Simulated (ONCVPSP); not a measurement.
# Wu-Cohen ONCV dataset for Te, scalar-relativistic all-electron reference.

Input for ONCVPSP 4.0.1:

```
# ATOM AND REFERENCE CONFIGURATION
# atsym  z   nc   nv     iexc    psfile
  Te 52.00    8    3  -118130      upf
#
#   n    l    f
    1    0    2.00
    2    0    2.00
    2    1    6.00
    3    0    2.00
    3    1    6.00
    3    2   10.00
    4    0    2.00
    4    1    6.00
    4    2   10.00
    5    0    1.75
    5    1    4.25
#
# PSEUDOPOTENTIAL AND OPTIMIZATION
# lmax
    2
#
#   l,   rc,      ep,       ncon, nbas, qcut
    0    1.35    0.00    4    8    6.20
    1    2.25    0.00    4    7    3.30
    2    1.10    0.00    5   10   15.60
#
# LOCAL POTENTIAL
# lloc, lpopt,  rc(5),   dvloc0
    4    3    1.00    2.00
#
# VANDERBILT-KLEINMAN-BYLANDER PROJECTORs
# l, nproj, debl
    0    2    1.90
    1    2    1.90
    2    3    1.40
#
# MODEL CORE CHARGE
# icmod, fcfact, rcfact
    0    0.00    0.00
#
# LOG DERIVATIVE ANALYSIS
# epsh1, epsh2, depsh
   -3.00    5.00    0.02
#
# OUTPUT GRID
# rlmax, drl
    6.00    0.01
#
# TEST CONFIGURATIONS
# ncnf
    4
# nvcnf
#   n    l    f
    3
    4    2   10.00
    5    0    2.00
    5    1    4.00
#
    3
    4    2   10.00
    5    0    2.00
    5    1    3.00
#
    3
    4    2   10.00
    5    0    2.00
    5    1    2.00
#
    3
    4    2    9.00
    5    0    2.00
    5    1    5.00
#
```

Command:

```bash
oncvpsp.x < Te.dat > Te.out
```

Output (shortened: citation, most of the input echo, consistency checks and plot data are left out):

```
ONCVPSP  (Optimized Norm-Conservinng Vanderbilt PSeudopotential)
scalar-relativistic version 4.0.1

#   n    l    f        energy (Ha)
    1    0    2.00    -1.1622185E+03
    2    0    2.00    -1.7823399E+02
    2    1    6.00    -1.6002929E+02
    3    0    2.00    -3.5472148E+01
    3    1    6.00    -2.9553881E+01
    3    2   10.00    -2.0595200E+01
    4    0    2.00    -6.0476124E+00
    4    1    6.00    -4.2125029E+00
    4    2   10.00    -1.5405525E+00
    5    0    1.75    -5.6428706E-01
    5    1    4.25    -2.2452498E-01

Reference configufation results
  iterations    26
  all-electron total energy (Ha)   -6.79362214D+03

Begin loop to  construct optimized pseudo wave functions
and semi-local pseudopoentials for all angular momenta

   Wellstate for l =  0  n =  6
     eigenvalue =   1.3357
     asymptotic potential =   1.8357
     half-point radius =  2.8169

Calculating optimized projector #   1

 for l=   0

    Fraction of norm inside rc  0.126531
    Optimizing pswf for qcut=   6.21 a_B^-1,  ecut=  19.28 Ha

optimize: ERROR ps0norm > uunorm, code will stop
```

The run stopped because the continuity conditions at rc already need more norm inside rc than the all-electron wave has, so norm conservation cannot be met.

The run took about 0.32 s on one core of a shared server CPU.
